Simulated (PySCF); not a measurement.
# Building multiplets from coupling constants

Structure with atom numbers: `[N:1]#[C:2][C@@H:3]1[O:4][C@@H:5]1[O:6][CH:7]([F:8])[F:9]` (H(Xn): hydrogen on atom n).

PySCF 2.14.0 with density-fitted response routines calculation with shielding tensors at PBE0/pcSseg-1 (GIAO), GFN2-xTB geometry and J couplings at B3LYP/pcJ-1 (spin–dipole term only in couplings to heteroatoms); a single conformation, non-relativistic, gas phase.

Scale: CFCl3 for ¹⁹F (σ = 170.95 ppm); TMS for ¹³C (σ = 186.93 ppm), ¹H (σ = 31.72 ppm) (reference shieldings calculated alike).

Spectrometer: 600 MHz for ¹H. First-order analysis; couplings under 1 Hz (under 4 Hz in carbon signals) are ignored, and nearly equal couplings are merged; the smaller ones broaden or split the lines further.

**Question.** What pattern does F8 show (¹⁹F)?

**Answer.** A doublet of doublets at δ -106.5: 139.3 Hz to F9 (1 × ¹⁹F, 2 bonds away), 72.7 Hz to H(C7) (1 × ¹H, 2 bonds away). Lines in Hz from the centre (relative intensity): +106.0 (1), +33.3 (1), -33.3 (1), -106.0 (1). The outer lines are 212.0 Hz apart, the sum of the couplings kept, or 0.376 ppm at this field.

**Question.** What pattern does C3 show in the proton-coupled ¹³C spectrum?

**Answer.** A doublet at δ 39.7: 195.3 Hz to H(C3) (1 × ¹H, 1 bond away). Lines in Hz from the centre (relative intensity): +97.7 (1), -97.7 (1). The outer lines are 195.3 Hz apart, the sum of the couplings kept, or 1.294 ppm at this field.

**Question.** What pattern does H(C5) show (¹H)?

**Answer.** A doublet of doublets at δ 4.64: 3.3 Hz to F9 (1 × ¹⁹F, 4 bonds away), 1.8 Hz to H(C3) (1 × ¹H, 3 bonds away). Lines in Hz from the centre (relative intensity): +2.5 (1), +0.8 (1), -0.8 (1), -2.5 (1). The outer lines are 5.1 Hz apart, the sum of the couplings kept, or 0.008 ppm at this field.

**Question.** What pattern does F9 show (¹⁹F)?

**Answer.** A doublet of doublets of doublets at δ -86.4: 139.3 Hz to F8 (1 × ¹⁹F, 2 bonds away), 94.2 Hz to H(C7) (1 × ¹H, 2 bonds away), 3.3 Hz to H(C5) (1 × ¹H, 4 bonds away). Lines in Hz from the centre (relative intensity): +118.4 (1), +115.1 (1), +24.2 (1), +20.9 (1), -20.9 (1), -24.2 (1), -115.1 (1), -118.4 (1). The outer lines are 236.8 Hz apart, the sum of the couplings kept, or 0.419 ppm at this field.

Unscaled 3J(H,H) at this level run about 10 % above measured values.

Wall time of the runs with 12 atoms in the input: PBE0/pcSseg-1 NMR shielding, 40 s; B3LYP/pcJ-1 indirect spin-spin coupling, 95 s. They ran on one thread of Arm Neoverse N1. This isn't a like-for-like benchmark. The hosts were shared with other jobs, which can slow a run.
